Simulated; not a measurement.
`BSC#C` + `C=CCN` → `BC=C` + `C#CSCN`  (formal exchange of groups at a B–S bond)

Isolated molecules relaxed with PBE0-D4/def2-TZVP; ΔE leaves out vibrations. CCSD(T)/CBS is the MP2 limit (def2-TZVPP, def2-QZVPP) plus CCSD(T) − MP2 in def2-TZVPP, frozen cores. DFT in def2-TZVPP. Each species was taken in one conformer, which may not be the lowest.

```json
{"level": "B97M-V", "ΔE (kcal/mol)": "6.3"}
{"level": "r2SCAN0", "ΔE (kcal/mol)": "7.4"}
{"level": "MP2/def2-SVP", "ΔE (kcal/mol)": "10.4"}
{"level": "SCS-MP2/def2-TZVPP", "ΔE (kcal/mol)": "5.3"}
```

**Question.** What does CCSD(T)/CBS give? (An estimate is asked.)

**Answer.** Computed: +5.4 kcal/mol. The listed levels differ from it by 0.9, 2.0, 5.0, -0.1 kcal/mol.

Largest T1 diagnostic among the species: 0.014.

In def2-TZVPP, CCSD(T) changes the Hartree–Fock value by +14.6 kcal/mol (the triples alone add +2.2 kcal/mol) and MP2 changes it by +17.8 kcal/mol. At CCSD(T), def2-SVP lies +2.1 kcal/mol from the extrapolated value and def2-TZVPP +0.4 kcal/mol. Leaving LDA and LC-ωPBE aside and taking each functional with its dispersion term where it has one, the values, not all of them listed here, spread over 9.4 kcal/mol, from BHLYP-D4 to PBE-D4. LDA lies +5.6 kcal/mol from PBE without D4.

CCSD(T)/CBS has its own doubt, a few kJ/mol and more with outer-core shells, so smaller differences from it don't rank the levels.

Wall times of runs on species here (7 to 11 atoms): CCSD(T)/def2-SVP single point (4 runs), 1 to 4.4 s each; BHLYP-D4/def2-TZVPP single point (4 runs), 1.5 to 3.2 s each; MP2/def2-QZVPP single point (4 runs), 16 to 23 s each; PBE0-D4/def2-TZVP vibrational analysis (4 runs), 58 s to 2.4 min each. They ran on 2 to 4 threads of Intel Xeon Platinum 8259CL (where recorded). Some hosts were shared with other jobs. The program was a development build.
